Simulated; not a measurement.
The structure below was handed to an optimiser as a first guess. [GeH2]+ (intended: bonds Ge1–H2, Ge1–H3), bond Ge1-H2 stretched by 0.5 A.

```xyz
3

Ge     0.0022     0.1144     0.9020
H     -0.0255    -1.3350    -0.6327
H      0.0233     1.2205    -0.2692
```
Charge +1, spin multiplicity 2.

What does the optimisation end at, by frozen-core CCSD(T)/def2-TZVP, unrestricted?

After 7 energy evaluations the energy has fallen by 31.2 kcal/mol and the intended bonds are there. Against the start: Newly counted as bonds: Ge1–H2 (2.11 → 1.54 Å). The end point (C2v): minimum.

Final geometry:
```xyz
3

Ge    -0.0008    -0.0434     0.5046
H     -0.0252    -1.3181    -0.3676
H      0.0260     1.3615    -0.1370
```

At the end point <S²> of the reference = 0.76. Bonds are judged by distance (1.2 times the sum of covalent radii, 1.32 for bridging hydrogen, 1.5 where pieces are held stiffly; atoms across a flat four-ring of two O, N, S or halogen bridges, and doubly bridged s-block atoms, are not joined).
